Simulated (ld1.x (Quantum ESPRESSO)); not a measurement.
**Building the PAW potential for nickel (PW91, scalar-relativistic).**

The input file (ld1.x (Quantum ESPRESSO) 7.5):

```
&input
   title='Ni', zed=28., rel=1, dft='PW91', iswitch=3,
   config='[Ar] 3d8 4s1 4p1 4f-2',
   nld=4, rlderiv=2.20, eminld=-7.0, emaxld=5.0, deld=0.02
 /
 &inputp
   pseudotype=3, lpaw=.true., tm=.true., lloc=-1, rcloc=1.20,
   nlcc=.true., new_core_ps=.true.,
   which_augfun='PSQ', rmatch_augfun_nc=.true.,
   file_pseudopw='Ni.UPF', file_wfcaegen='ae.wfc', file_wfcncgen='nc.wfc', file_beta='beta', file_chi='chi', file_wfcusgen='us.wfc'
 /
7
4S  1  0   1.00   0.00  1.80  1.95  0.0
4S  1  0   0.00   1.65  1.80  1.95  0.0
3P  2  1   6.00   0.00  1.15  1.25  0.0
4P  3  1   1.00   0.00  1.15  1.25  0.0
3D  3  2   8.00   0.00  1.00  1.25  0.0
3D  3  2   0.00  -0.50  1.00  1.25  0.0
4F  4  3  -2.00   0.05  1.45  2.00  0.0
 &test
   configts(1)='3p6 3d8 4s1 4p1'
 /
```

Command:

```bash
ld1.x < Ni.in > Ni.out
```

The program printed (shortened: banner, matrices, multipoles, cross overlaps and the repeated all-electron block are left out):

```
Program LD1 v.7.5

     !!!!!!!!!!!!!!!!!!! WARNING !!!!!!!!!!!!!!!!!!!!!!!
     Message from routine ld1_readin:
     US requires at least two energies per channel 4F
     !!!!!!!!!!!!!!!!!!!!!!!!!!!!!!!!!!!!!!!!!!!!!!!!!!!
     --------------------------- All-electron run ----------------------------

     Ni
     scalar relativistic calculation

     atomic number is 28.00
     dft =PW91   lsd =0 sic =0 latt =0  beta=0.20 tr2=1.0E-14
     Exchange-correlation= PW91
                           (   1   4   2   2   0   0   0)
     mesh =1195 r(mesh) =  98.77016 a.u. xmin = -7.00 dx = 0.01250
     1 Ry =  13.60569312 eV, c = 137.03599908

     n l     nl                  e(Ry)          e(Ha)          e(eV)
     1 0     1S 1( 2.00)      -603.8630      -301.9315     -8215.9747
     2 0     2S 1( 2.00)       -72.3174       -36.1587      -983.9288
     2 1     2P 1( 6.00)       -62.2512       -31.1256      -846.9707
     3 0     3S 1( 2.00)        -8.3081        -4.1540      -113.0374
     3 1     3P 1( 6.00)        -5.3965        -2.6982       -73.4227
     3 2     3D 1( 8.00)        -0.8000        -0.4000       -10.8840
     4 0     4S 1( 1.00)        -0.5104        -0.2552        -6.9444
     4 1     4P 1( 1.00)        -0.1576        -0.0788        -2.1439

     final scf error:  4.8E-15 reached in  29 iterations

     Etot =   -3041.506557 Ry,   -1520.753279 Ha,  -41381.804853 eV

     Ekin =    3083.687672 Ry,    1541.843836 Ha,   41955.708149 eV
     Encl =   -7295.522441 Ry,   -3647.761220 Ha,  -99260.639498 eV
     Eh   =    1297.452722 Ry,     648.726361 Ha,   17652.743583 eV
     Exc  =    -127.124511 Ry,     -63.562256 Ha,   -1729.617087 eV

     normalization and overlap integrals

     s(1S/1S) =  1.000000  <r> =   0.0541  <r2> =    0.0039  r(max) =   0.0353
     s(2S/2S) =  1.000000  <r> =   0.2449  <r2> =    0.0708  r(max) =   0.2055
     s(2P/2P) =  1.000000  <r> =   0.2153  <r2> =    0.0569  r(max) =   0.1641
     s(3S/3S) =  1.000000  <r> =   0.7402  <r2> =    0.6331  r(max) =   0.6410
     s(3P/3P) =  1.000000  <r> =   0.7785  <r2> =    0.7160  r(max) =   0.6491
     s(3D/3D) =  1.000000  <r> =   0.9999  <r2> =    1.3452  r(max) =   0.6331
     s(4S/4S) =  1.000000  <r> =   2.7114  <r2> =    8.5654  r(max) =   2.1821
     s(4P/4P) =  1.000000  <r> =   4.0037  <r2> =   19.3883  r(max) =   3.0201

     ------------------------ End of All-electron run ------------------------

     --------------------- Generating PAW atomic setup --------------------

      Generating local potential from pseudized AE potential:
      Matching radius rcloc =   1.2000

      Local pseudo, rcloc= 1.213 Estimated cut-off energy=    16.82 Ry

      Computing core charge for nlcc:

       r > 0.35 : true rho core
      Core charge pseudized with two Bessel functions
      Integrated core pseudo-charge :   9.15
      Wfc-us  4S rcutus= 1.950  Estimated cut-off energy=    11.26 Ry
      Wfc-us  4S rcutus= 1.950  Estimated cut-off energy=    14.80 Ry
      Wfc-us  3P rcutus= 1.243  Estimated cut-off energy=    54.21 Ry
      Wfc-us  4P rcutus= 1.243  Estimated cut-off energy=   100.39 Ry
      Wfc-us  3D rcutus= 1.243  Estimated cut-off energy=    74.72 Ry
      Wfc-us  3D rcutus= 1.243  Estimated cut-off energy=    76.59 Ry
      Wfc-us  4F rcutus= 1.999  Estimated cut-off energy=    34.60 Ry

     Required augmentation: PSQ   radius:    2.000000

     Q pseudized with Bessel functions
     Expected ecutrho=     482.4437 due to l1=  2   l2=  3

     Estimated PAW energy = -348.985472 Ryd

     ------------------- End of pseudopotential generation -------------------

     Computing logarithmic derivative in   2.19584
     Computing logarithmic derivative in   2.19584
     Computing the partial wave expansion
     R is outside the sphere for l=    0 j= 0.00
     R is outside the sphere for l=    0 j= 0.00
     R is outside the sphere for l=    1 j= 0.00
     R is outside the sphere for l=    1 j= 0.00
     R is outside the sphere for l=    2 j= 0.00
     R is outside the sphere for l=    2 j= 0.00
     R is outside the sphere for l=    3 j= 0.00

     ---------------------- Testing the pseudopotential ----------------------

     Ni
     scalar relativistic calculation

     atomic number is 28.00   valence charge is 16.00
     dft = SLA  PW   GGX  GGC   lsd =0 sic =0 latt =0  beta=0.20 tr2=1.0E-14
     mesh =1195 r(mesh) =  98.77016 xmin = -7.00 dx = 0.01250

     n l     nl             e AE (Ry)        e PS (Ry)    De AE-PS (Ry)
     2 1     3P   1( 6.00)       -5.39647       -5.39656        0.00009
     3 2     3D   1( 8.00)       -0.79996       -0.80005        0.00009
     1 0     4S   1( 1.00)       -0.51041       -0.51042        0.00002
     3 1     4P   1( 1.00)       -0.15758       -0.15757       -0.00000

     eps = 6.2E-15  iter =  8

     Etot =   -3041.506557 Ry,   -1520.753279 Ha,  -41381.804853 eV
     Etotps =  -348.986746 Ry,    -174.493373 Ha,   -4748.206574 eV

     Ekin =     316.530059 Ry,     158.265029 Ha,    4306.610846 eV
     Encl =    -762.082828 Ry,    -381.041414 Ha,  -10368.665097 eV
     Ehrt =     223.690358 Ry,     111.845179 Ha,    3043.462371 eV
     Ecxc =    -127.124335 Ry,     -63.562168 Ha,   -1729.614693 eV
     (Ecc =     -43.795740 Ry,     -21.897870 Ha,    -595.871402 eV)

     ---------------------- End of pseudopotential test ----------------------
```

Note: ghost state, extra bound levels that the all-electron valence spectrum of the same l lacks: s at -40.9 eV (f not tested). A true bound ghost makes a file unfit for plane-wave use. Its overlap operator is not positive definite in a basis up to 400 Ry (lowest eigenvalue f -2.04), so the file is unfit for use: the generalised eigenproblem breaks down once the basis is large enough, and its test numbers describe a broken file.

Generation and configuration tests took about 1.7 s on one core of a shared server CPU.

Transferability test of the new file with ld1.x, input:

```
&input
   title='Ni', zed=28., rel=1, dft='PW91', iswitch=2,
   config='[Ar] 3d8 4s1 4p1 4f-2'
 /
 &test
   file_pseudo='Ni.UPF', nconf=8,
   configts(1)='3p6 3d8 4s1 4p1',
   configts(2)='3p6 3d8 4s2 4p0',
   configts(3)='3p6 3d8 4s1 4p0',
   configts(4)='3p6 3d8 4s0 4p0',
   configts(5)='3p6 3d6 4s0 4p0',
   configts(6)='3p6 3d7 4s0 4p0',
   configts(7)='3p6 3d7 4s2 4p0',
   configts(8)='3p5 3d8 4s2 4p0'
 /
```

```bash
ld1.x < Ni.test.in > Ni.test.out
```

Pseudopotential blocks of its output, shortened (energy terms left out):

```
     ---------------------- Testing the pseudopotential ----------------------

     n l     nl             e AE (Ry)        e PS (Ry)    De AE-PS (Ry)
     2 1     3P   1( 6.00)       -5.39647       -5.39656        0.00009
     3 2     3D   1( 8.00)       -0.79996       -0.80005        0.00009
     1 0     4S   1( 1.00)       -0.51041       -0.51042        0.00002
     3 1     4P   1( 1.00)       -0.15758       -0.15757       -0.00000

     eps = 6.2E-15  iter =  8

     Etot =   -3041.506557 Ry,   -1520.753279 Ha,  -41381.804853 eV
     Etotps =  -348.986746 Ry,    -174.493373 Ha,   -4748.206573 eV

     ---------------------- End of pseudopotential test ----------------------

          ---------------------- Testing the pseudopotential ----------------------

     n l     nl             e AE (Ry)        e PS (Ry)    De AE-PS (Ry)
     2 1     3P   1( 6.00)       -5.25065       -5.25098        0.00033
     3 2     3D   1( 8.00)       -0.65810       -0.65835        0.00024
     1 0     4S   1( 2.00)       -0.41927       -0.41924       -0.00003
     3 1     4P   1( 0.00)       -0.09398       -0.09397       -0.00001

     eps = 2.1E-15  iter = 13

     Etot =   -3041.846282 Ry,   -1520.923141 Ha,  -41386.427040 eV
     Etotps =  -349.326510 Ry,    -174.663255 Ha,   -4752.829299 eV
     dEtot_ae =      -0.339724 Ry
     dEtot_ps =      -0.339764 Ry,   Delta E=       0.000040 Ry

     ---------------------- End of pseudopotential test ----------------------

          ---------------------- Testing the pseudopotential ----------------------

     n l     nl             e AE (Ry)        e PS (Ry)    De AE-PS (Ry)
     2 1     3P   1( 6.00)       -5.92268       -5.92265       -0.00003
     3 2     3D   1( 8.00)       -1.32474       -1.32473       -0.00000
     1 0     4S   1( 1.00)       -0.97394       -0.97401        0.00006
     3 1     4P   1( 0.00)       -0.56171       -0.56174        0.00003

     eps = 3.2E-16  iter = 11

     Etot =   -3041.156075 Ry,   -1520.578037 Ha,  -41377.036291 eV
     Etotps =  -348.636212 Ry,    -174.318106 Ha,   -4743.437306 eV
     dEtot_ae =       0.350483 Ry
     dEtot_ps =       0.350535 Ry,   Delta E=      -0.000052 Ry

     ---------------------- End of pseudopotential test ----------------------

          ---------------------- Testing the pseudopotential ----------------------

     n l     nl             e AE (Ry)        e PS (Ry)    De AE-PS (Ry)
     2 1     3P   1( 6.00)       -6.70143       -6.70104       -0.00039
     3 2     3D   1( 8.00)       -2.09247       -2.09217       -0.00030
     1 0     4S   1( 0.00)       -1.59883       -1.59899        0.00016
     3 1     4P   1( 0.00)       -1.11525       -1.11538        0.00013

     eps = 1.2E-15  iter =  9

     Etot =   -3039.876434 Ry,   -1519.938217 Ha,  -41359.625889 eV
     Etotps =  -347.356318 Ry,    -173.678159 Ha,   -4726.023473 eV
     dEtot_ae =       1.630124 Ry
     dEtot_ps =       1.630428 Ry,   Delta E=      -0.000304 Ry

     ---------------------- End of pseudopotential test ----------------------

          ---------------------- Testing the pseudopotential ----------------------

     n l     nl             e AE (Ry)        e PS (Ry)    De AE-PS (Ry)
     2 1     3P   1( 6.00)       -9.77768       -9.79580        0.01812  !
     3 2     3D   1( 6.00)       -5.04245       -5.05903        0.01657  !
     1 0     4S   1( 0.00)       -3.45145       -3.45594        0.00449
     3 1     4P   1( 0.00)       -2.77247       -2.77600        0.00352

     eps = 2.8E-15  iter = 13

     Etot =   -3032.875036 Ry,   -1516.437518 Ha,  -41264.367016 eV
     Etotps =  -340.342943 Ry,    -170.171471 Ha,   -4630.601634 eV
     dEtot_ae =       8.631522 Ry
     dEtot_ps =       8.643804 Ry,   Delta E=      -0.012282 Ry

     ---------------------- End of pseudopotential test ----------------------

          ---------------------- Testing the pseudopotential ----------------------

     n l     nl             e AE (Ry)        e PS (Ry)    De AE-PS (Ry)
     2 1     3P   1( 6.00)       -8.14374       -8.14919        0.00545  !
     3 2     3D   1( 7.00)       -3.46776       -3.47240        0.00464
     1 0     4S   1( 0.00)       -2.47244       -2.47321        0.00077
     3 1     4P   1( 0.00)       -1.88627       -1.88689        0.00062

     eps = 8.2E-15  iter = 11

     Etot =   -3037.114527 Ry,   -1518.557263 Ha,  -41322.048230 eV
     Etotps =  -344.592601 Ry,    -172.296301 Ha,   -4688.421186 eV
     dEtot_ae =       4.392031 Ry
     dEtot_ps =       4.394145 Ry,   Delta E=      -0.002114 Ry

     ---------------------- End of pseudopotential test ----------------------

          ---------------------- Testing the pseudopotential ----------------------

     n l     nl             e AE (Ry)        e PS (Ry)    De AE-PS (Ry)
     2 1     3P   1( 6.00)       -6.42328       -6.42650        0.00322
     3 2     3D   1( 7.00)       -1.77157       -1.77419        0.00262
     1 0     4S   1( 2.00)       -1.10802       -1.10797       -0.00005
     3 1     4P   1( 0.00)       -0.64915       -0.64904       -0.00010

     eps = 2.4E-15  iter = 15

     Etot =   -3040.654724 Ry,   -1520.327362 Ha,  -41370.215069 eV
     Etotps =  -348.133687 Ry,    -174.066843 Ha,   -4736.600104 eV
     dEtot_ae =       0.851833 Ry
     dEtot_ps =       0.853060 Ry,   Delta E=      -0.001226 Ry

     ---------------------- End of pseudopotential test ----------------------

          ---------------------- Testing the pseudopotential ----------------------

     n l     nl             e AE (Ry)        e PS (Ry)    De AE-PS (Ry)
     2 1     3P   1( 5.00)       -6.49786       -6.50276        0.00490
     3 2     3D   1( 8.00)       -1.82978       -1.83297        0.00319
     1 0     4S   1( 2.00)       -1.11550       -1.11545       -0.00005
     3 1     4P   1( 0.00)       -0.65236       -0.65226       -0.00010

     eps = 6.7E-16  iter = 15

     Etot =   -3035.996730 Ry,   -1517.998365 Ha,  -41306.839827 eV
     Etotps =  -343.472575 Ry,    -171.736287 Ha,   -4673.182449 eV
     dEtot_ae =       5.509828 Ry
     dEtot_ps =       5.514171 Ry,   Delta E=      -0.004344 Ry

     ---------------------- End of pseudopotential test ----------------------
```
